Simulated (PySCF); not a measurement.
# Electron correlation in N²⁺ (nitrogen, charge +2)

[He] 2s1 2p1 3d1, one real determinant (an excited configuration). Calculation: PySCF 2.14, in dyall-acv3z (15s9p4d2f, 76 functions); no relativity, point nucleus. Frozen: 1s2; 3 electrons correlated; the 13 highest virtual orbitals of each spin left out.

```
  level  correlation energy (mhartree)
   CCSD                         -18.58
    (T)                          -2.44
CCSD(T)                         -21.02
```

Diagnostics: T1 = 0.011, D1 = 0.0256, largest double amplitude 0.353.

The real determinant used has ⟨L²⟩ near 8 against 12 for a pure F term, so it mixes terms. The outer electron is Rydberg-like, and this basis confines it to a smaller radius and binds it less than a complete one would. A double-excitation amplitude exceeds 0.15, a sign of near-degeneracy.

Cost of the coupled-cluster step: roughly 6 core-seconds, for 3 correlated electrons.

Iterations:

```
CC2 = 0
CCSD nocc = (np.int64(3), np.int64(0)), nmo = (62, 62)
frozen orbitals [[0, 63, 64, 65, 66, 67, 68, 69, 70, 71, 72, 73, 74, 75], [0, 63, 64, 65, 66, 67, 68, 69, 70, 71, 72, 73, 74, 75]]
max_cycle = 100
direct = 0
conv_tol = 1e-08
conv_tol_normt = 1e-06
diis_space = 8
diis_start_cycle = 0
Init t2, MP2 energy = -0.0101039070243626
Init E_corr(UCCSD) = -0.0101039070245659
cycle = 1  E_corr(UCCSD) = -0.0131090603192873  dE = -0.00300515329  norm(t1,t2) = 0.0258778
cycle = 2  E_corr(UCCSD) = -0.014319565323334  dE = -0.001210505  norm(t1,t2) = 0.0155027
cycle = 3  E_corr(UCCSD) = -0.0158271441406249  dE = -0.00150757882  norm(t1,t2) = 0.0106986
cycle = 4  E_corr(UCCSD) = -0.015902260475048  dE = -7.51163344e-05  norm(t1,t2) = 0.00561154
cycle = 5  E_corr(UCCSD) = -0.0160002904687824  dE = -9.80299937e-05  norm(t1,t2) = 0.00504541
cycle = 6  E_corr(UCCSD) = -0.0167067514319225  dE = -0.000706460963  norm(t1,t2) = 0.00493664
cycle = 7  E_corr(UCCSD) = -0.0184725460023134  dE = -0.00176579457  norm(t1,t2) = 0.00380055
cycle = 8  E_corr(UCCSD) = -0.0181505138896625  dE = 0.000322032113  norm(t1,t2) = 0.0013561
cycle = 9  E_corr(UCCSD) = -0.0188343642848723  dE = -0.000683850395  norm(t1,t2) = 0.000948087
cycle = 10  E_corr(UCCSD) = -0.018469466139878  dE = 0.000364898145  norm(t1,t2) = 0.000599616
cycle = 11  E_corr(UCCSD) = -0.0186151996907512  dE = -0.000145733551  norm(t1,t2) = 0.000247969
cycle = 12  E_corr(UCCSD) = -0.0185735640769178  dE = 4.16356138e-05  norm(t1,t2) = 8.87384e-05
cycle = 13  E_corr(UCCSD) = -0.0185760638876639  dE = -2.49981075e-06  norm(t1,t2) = 9.81754e-06
cycle = 14  E_corr(UCCSD) = -0.0185768765718004  dE = -8.12684137e-07  norm(t1,t2) = 1.32546e-05
cycle = 15  E_corr(UCCSD) = -0.0185773240460897  dE = -4.47474289e-07  norm(t1,t2) = 1.18626e-06
cycle = 16  E_corr(UCCSD) = -0.0185773036806874  dE = 2.03654024e-08  norm(t1,t2) = 1.56211e-07
cycle = 17  E_corr(UCCSD) = -0.0185773047908041  dE = -1.11011669e-09  norm(t1,t2) = 5.78139e-08
UCCSD converged
E(UCCSD) = -51.39423934803077  E_corr = -0.01857730479080407
UCCSD(T) correction = -0.00244398840393404
```

The reference is one real determinant that mixes LS terms of this configuration.
